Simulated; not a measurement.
Reactions of `N=C=C[SiH3]`.

Calculated with an electronic-structure code (gas phase, PBE0-D4/def2-TZVP geometries, no zero-point term in ΔE). CBS: MP2 limit from def2 TZ/QZ plus the TZ coupled-cluster correction, frozen cores. This one scheme is used for every species. DFT in def2-TZVPP. For Se outer-core shells are correlated without core-valence functions, which leaves a few kJ/mol of doubt a bond. Scalar relativity is left out up to krypton. One conformer a species, not always the lowest.

| reaction | CCSD(T)/CBS(def2) (eV) |
| --- | --- |
| `N=C=C[SiH3]` → `NC1=C[SiH2]1` | 0.48 |
| `N=C=C[SiH3]` → `C[SiH2]C#N` | ? |
| `N=C=C[SiH3]` → `C#C[SiH2]N` | ? |
| `N=C=C[SiH3]` + `F[SiH2]N[SiH3]` → `F[SiH2]N([SiH3])[SiH3]` + `C=C=N` | -0.33 |
| `N=C=C[SiH3]` → `C1=NC[SiH2]1` | 0.27 |
| `N=C=C[SiH3]` + `NC[SeH]` → `NC([SiH3])[SeH]` + `C=C=N` | 0.35 |
| `N=C=C[SiH3]` → `[SiH3]C1=NC1` | 0.91 |
| `N=C=C[SiH3]` + NH₃ → `N=C=CN` + SiH₄ | 1.16 |
| `N=C=C[SiH3]` → `NC#C[SiH3]` | 0.36 |
| `N=C=C[SiH3]` → `N=C1C[SiH2]1` | ? |

Question: Fill in the missing values. (Best estimate.)

Answer: Computed: `N=C=C[SiH3]` → `C[SiH2]C#N`: -1.52 eV; `N=C=C[SiH3]` → `C#C[SiH2]N`: -0.73 eV; `N=C=C[SiH3]` → `N=C1C[SiH2]1`: +0.94 eV.

Largest T1 diagnostic: 0.015, for `C=C=N`.

Wall-clock times of runs on species here: PBE0-D4/def2-TZVP vibrational analysis (15 runs), 7.5 s to 3.6 min each. They ran on 2 to 4 threads of various AMD EPYC, Arm Neoverse and Intel Xeon processors (where recorded), plus one NVIDIA H100 GPU for one of the runs. Some shared hosts and GPUs; development build.
